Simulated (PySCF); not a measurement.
Isomers of C9H12, mass 120.094 u with the commonest isotopes. Theory: PBE0-D3(BJ)/def2-SVP geometry optimisation, gas phase (PySCF 2.14.0). One conformer each, none proved a minimum here; rigid rotors.

Question: Order these by rotational constant A, largest first.
A. `[CH3:1][CH2:2][c:3]1[cH:4][cH:5][cH:6][cH:7][c:8]1[CH3:9]` with C1–C2–C3–C4 -90° (o-ethyltoluene)
B. `[CH3:1][CH2:2][c:3]1[cH:4][cH:5][c:6]([CH3:7])[cH:8][cH:9]1` with C1–C2–C3–C4 84°
C. `[CH2:1]=[CH:2][CH2:3][C:4]1=[CH:5][CH2:6][CH:7]=[CH:8][CH2:9]1` with C1–C2–C3–C4 118°, C2–C3–C4–C5 112°
D. `[CH2:1]=[C:2]([CH3:3])[C@@:4]12[CH2:5][CH:6]=[CH:7][C@@H:8]1[CH2:9]2` with C1–C2–C4–C5 21°
E. `[CH3:1][C:2]#[C:3]/[CH:4]=[CH:5]\[CH:6]1[CH2:7][CH2:8][CH2:9]1` with C4–C5–C6–C7 128°, C5–C6–C7–C8 142°, C6–C7–C8–C9 -20°, C7–C8–C9–C6 20°, C5–C6–C9–C8 -142°

Answer: B (4356 MHz), C (3687 MHz), E (3157 MHz), D (3069 MHz), A (2516 MHz).

Question: Order these by radius of gyration √(Σ m r²/M), smallest first.
A. `[CH3:1][CH2:2][c:3]1[cH:4][cH:5][cH:6][cH:7][c:8]1[CH3:9]` with C1–C2–C3–C4 -90°
B. `[CH2:1]=[CH:2][CH2:3][C:4]1=[CH:5][CH2:6][CH:7]=[CH:8][CH2:9]1` with C1–C2–C3–C4 118°, C2–C3–C4–C5 112°
C. `[CH2:1]=[C:2]([CH3:3])[C@@:4]12[CH2:5][CH:6]=[CH:7][C@@H:8]1[CH2:9]2` with C1–C2–C4–C5 21°
D. `[CH3:1][C:2]#[C:3]/[CH:4]=[CH:5]\[CH:6]1[CH2:7][CH2:8][CH2:9]1` with C4–C5–C6–C7 128°, C5–C6–C7–C8 142°, C6–C7–C8–C9 -20°, C7–C8–C9–C6 20°, C5–C6–C9–C8 -142°

Answer: C (2.019 Å), A (2.105 Å), B (2.305 Å), D (2.608 Å).

Question: Order these by dipole moment, smallest first.
A. `[CH2:1]=[C:2]([CH3:3])[C@@:4]12[CH2:5][CH:6]=[CH:7][C@@H:8]1[CH2:9]2` with C1–C2–C4–C5 21°
B. `[CH3:1][CH2:2][c:3]1[cH:4][cH:5][cH:6][cH:7][c:8]1[CH3:9]` with C1–C2–C3–C4 -90°
C. `[CH2:1]=[CH:2][CH2:3][C:4]1=[CH:5][CH2:6][CH:7]=[CH:8][CH2:9]1` with C1–C2–C3–C4 118°, C2–C3–C4–C5 112°

Answer: C (0.15 D), A (0.48 D), B (0.64 D).

```csv
SMILES,point group,Ia (u·Å²),Ib (u·Å²),Ic (u·Å²),κ,μa (D),μb (D),μc (D)
CCc1ccccc1C,C1,200.89,353.66,509.87,-0.43,0.60,0.24,0.04
C=C(C)[C@@]12CC=C[C@@H]1C2,C1,164.66,363.47,451.12,-0.72,0.10,0.47,0.03
C=CCC1=CCC=CC1,C1,137.06,524.77,614.85,-0.90,0.07,0.13,0.03
CC#C/C=C\C1CCC1,–,160.11,697.64,776.09,-0.94,0.12,0.66,0.00
CCc1ccc(C)cc1,near Cs,116.01,537.90,606.33,-0.94,0.05,0.02,0.03
```

Timing: 5 timed runs behind this (PBE0-D3(BJ)/def2-SVP geometry optimisation; inputs of 21 atoms) took 68 s to 3.1 min of wall time each (median 85 s), on one thread of AMD EPYC 9R45 or Arm Neoverse V1 (where recorded). Some hosts were shared, so the times are rough.
